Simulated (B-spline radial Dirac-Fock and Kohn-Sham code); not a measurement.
**2p3/2 emission of Rn⁺**

System: the Rn⁺ ion, configuration [Xe] 4f14 5d10 6s2 6p5.

The computed values come from a radial B-spline solver: independent-particle radiative and Coulomb Auger rates from relativistic LDA hole-state orbitals, with Dirac-Fock energies.

| line | multipole | energy (eV) | width (meV) | share (%) |
| --- | --- | --- | --- | --- |
| Lℓ (L3-M1) | E1 | 10128.2 | 109 | 4.19 |
| L3-M2 | E2 | 10453.5 | 1.33 | 0.0513 |
| L3-M3 | E2 | 11074.5 | 1.20 | 0.0464 |
| Lα2 (L3-M4) | E1 | 11596.6 | 203 | 7.83 |
| Lα1 (L3-M5) | E1 | 11724.6 | 1790 | 68.9 |
| Lβ6 (L3-N1) | E1 | 13512.7 | 27.4 | 1.06 |
| Lβ15 (L3-N4) | E1 | 14046.3 | 38.8 | 1.50 |
| Lβ2 (L3-N5) | E1 | 14075.5 | 353 | 13.6 |
| L3-N7 | E2 | 14388.1 | 2.17 | 0.0836 |
| Lβ7 (L3-O1) | E1 | 14395.5 | 6.47 | 0.249 |
| L3-O4 | E1 | 14562.4 | 6.15 | 0.237 |
| Lβ5 (L3-O5) | E1 | 14566.8 | 55.6 | 2.14 |
| L3-P1 | E1 | 14591.2 | 1.14 | 0.0440 |

The listed lines hold 100.0 % of the radiative rate. The radiative width is 2.59 eV in the length form and 2.63 eV in the velocity form; the two differ because the transition energies are not eigenvalue differences of the potential that gave the orbitals.
